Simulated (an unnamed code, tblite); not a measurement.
Isomers of Cs$_{2}$Br$_{3}$⁻ (singlet), found by a short tight-binding search and relaxed with PBE-D4/def2-SVPD in the unnamed code.

In the def2 sets Cs takes a core potential; there is no spin–orbit coupling. The xTB rows come from tblite. B3LYP takes the VWN-RPA correlation. Correlated methods freeze 27 core orbitals; core or outer-core shells of Cs, Br are correlated, in sets that lack core-valence functions.

Other spin states weren't relaxed.

A:

```csv
atom,x (Å),y (Å),z (Å)
Cs1,-2.022,1.003,-2.602
Cs2,0.785,-0.386,1.011
Br3,-2.821,0.092,0.495
Br4,1.285,0.681,-2.466
Br5,2.773,-1.391,3.563
```

B:

Cartesian coordinates in Å:
```
Cs -0.064 -0.542 -1.926
Cs 0.064 0.542 1.926
Br 1.973 1.980 -0.623
Br -2.783 0.671 -0.097
Br 0.810 -2.651 0.720
```

Problem. Estimate which lies lowest at each level, and how far above it the others are (kJ/mol).

Solution. 
```json
{"level": "GFN1-xTB", "A": "40.2", "B": "0.0"}
{"level": "GFN2-xTB", "A": "2.9", "B": "0.0"}
{"level": "HF/def2-SVPD", "A": "10.1", "B": "0.0"}
{"level": "HF/def2-TZVPD", "A": "9.5", "B": "0.0"}
{"level": "PBE-D4/def2-TZVPD", "A": "18.2", "B": "0.0"}
{"level": "r2SCAN-D4/def2-TZVPD", "A": "21.4", "B": "0.0"}
{"level": "B3LYP-D4/def2-TZVPD", "A": "17.2", "B": "0.0"}
{"level": "PBE0-D4/def2-TZVPD", "A": "18.7", "B": "0.0"}
{"level": "ωB97X-V/def2-TZVPD", "A": "22.5", "B": "0.0"}
{"level": "MP2/def2-SVPD", "A": "25.1", "B": "0.0"}
{"level": "MP2/def2-TZVPD", "A": "24.2", "B": "0.0"}
{"level": "CCSD/def2-SVPD", "A": "23.4", "B": "0.0"}
{"level": "CCSD(T)/def2-SVPD", "A": "24.2", "B": "0.0"}
```
Point groups (tolerance 0.1 Å): A C2v, B not assigned. Lower isomers may exist.

Cost (inputs of 5 atoms), wall time on Intel Xeon at 2.5 GHz: CCSD(T)/def2-SVPD single point in the unnamed code (2 runs), 3.1 min each on 4 threads. The times give a sense of scale. The hosts were shared, so the times are rough. The unnamed code was a development build.
